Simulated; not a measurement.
One group Y is varied and pulled off as a radical: drum (HSn)5(YSn)O6(HCO2)6. All species are isolated molecules in the gas phase. Each species was relaxed from one start; no search for lower structures was made at this level. In the def2 sets, heavy atoms carry core potentials. Strings in code marks are SMILES.

The LUMO from two functionals at the same geometries (PBE-D3(BJ)/def2-SVP), both: PBE-D3(BJ)/def2-SVP and PBE0-D3(BJ)/def2-SVP.

```csv
species,PBE-D3(BJ)/def2-SVP (eV),PBE0-D3(BJ)/def2-SVP (eV)
Y = methyl (drum (HSn)5(methylSn)O6(HCO2)6),-2.51,-1.72
Y = isopropyl,-2.51,-1.73
Y = n-butyl (drum (HSn)5(n-butylSn)O6(HCO2)6),-2.50,-1.72
Y = tert-butyl (drum (HSn)5(tert-butylSn)O6(HCO2)6),-2.52,-1.75
Y = allyl,-2.54,-1.77
Y = benzyl (drum (HSn)5(benzylSn)O6(HCO2)6),-2.57,-1.81
```

Over these rows, drawn at random from the members with no instability flagged (it was tested for open shells, ions and some series alone), PBE minus PBE0-D3(BJ): mean -0.78 eV, from -0.79 eV to -0.77 eV.
